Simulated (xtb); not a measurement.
xtb input (GFN1-xTB):

```bash
xtb mol.xyz --gfn 1 --sp --chrg -1 --uhf 0
```
mol.xyz:
```
3

Cu     0.00000000     0.00000000     0.00000000
I      0.00000000     0.00000000     2.47570087
I     -0.00000000    -0.00000000    -2.47570087
```

End of the output:

```
         :::::::::::::::::::::::::::::::::::::::::::::::::::::
         ::                     SUMMARY                     ::
         :::::::::::::::::::::::::::::::::::::::::::::::::::::
         :: total energy             -12.750829439814 Eh    ::
         :: gradient norm              0.007771503519 Eh/a0 ::
         :: HOMO-LUMO gap              6.548833960573 eV    ::
         ::.................................................::
         :: SCC energy               -12.763034622173 Eh    ::
         :: -> electrostatic           0.106059172980 Eh    ::
         :: repulsion energy           0.013454653216 Eh    ::
         :: dispersion energy         -0.001249470858 Eh    ::
         :: halogen bond corr.         0.000000000000 Eh    ::
         :: add. restraining           0.000000000000 Eh    ::
         :: total charge              -1.000000000000 e     ::
         :::::::::::::::::::::::::::::::::::::::::::::::::::::

           -------------------------------------------------
          |                Property Printout                |
           -------------------------------------------------

    * Orbital Energies and Occupations

         #    Occupation            Energy/Eh            Energy/eV
      -------------------------------------------------------------
         1        2.0000           -0.6367062             -17.3257
         2        2.0000           -0.6356941             -17.2981
         3        2.0000           -0.2471224              -6.7245
         4        2.0000           -0.2242198              -6.1013
         5        2.0000           -0.2242198              -6.1013
         6        2.0000           -0.2208696              -6.0102
         7        2.0000           -0.2208696              -6.0102
         8        2.0000           -0.2106714              -5.7327
         9        2.0000           -0.2090596              -5.6888
        10        2.0000           -0.1997658              -5.4359
        11        2.0000           -0.1997658              -5.4359
        12        2.0000           -0.1773901              -4.8270
        13        2.0000           -0.1773901              -4.8270 (HOMO)
        14                          0.0632751               1.7218 (LUMO)
        15                          0.0632751               1.7218
        16                          0.0675398               1.8379
        17                          0.1568448               4.2680
Note: The following floating-point exceptions are signalling: IEEE_DENORMAL
normal termination of xtb
        18                          0.1596389               4.3440
        19                          0.1596389               4.3440
        20                          0.1597022               4.3457
        21                          0.1597022               4.3457
        22                          0.1712215               4.6592
        23                          0.1712215               4.6592
        24                          0.3387098               9.2168
       ...                                ...                  ...
        27                          1.1932624              32.4703
      -------------------------------------------------------------
                  HL-Gap            0.2406652 Eh            6.5488 eV
             Fermi-level           -0.0570575 Eh           -1.5526 eV

  Mulliken/CM5 charges         n(s)   n(p)   n(d)
     1Cu   -0.48267 -0.42572   0.685  0.834  9.964
     2I    -0.25867 -0.28714   1.983  5.286 -0.010
     3I    -0.25867 -0.28714   1.983  5.286 -0.010

Wiberg/Mayer (AO) data.
largest (>0.10) Wiberg bond orders for each atom

 ---------------------------------------------------------------------------
     #   Z sym  total        # sym  WBO       # sym  WBO       # sym  WBO
 ---------------------------------------------------------------------------
     1  29 Cu   2.304 --     3 I    1.152     2 I    1.152
     2  53 I    1.202 --     1 Cu   1.152
     3  53 I    1.202 --     1 Cu   1.152
 ---------------------------------------------------------------------------

Topologies differ in total number of bonds
Writing topology from bond orders to xtbtopo.mol

 dipole moment from electron density (au)
     X       Y       Z
  -0.0000   0.0000   0.0000  total (Debye):    0.000

           -------------------------------------------------
          | TOTAL ENERGY              -12.750829439814 Eh   |
          | GRADIENT NORM               0.007771503519 Eh/α |
          | HOMO-LUMO GAP               6.548833960573 eV   |
           -------------------------------------------------

------------------------------------------------------------------------
------------------------------------------------------------------------
 total:
 SCF:
```
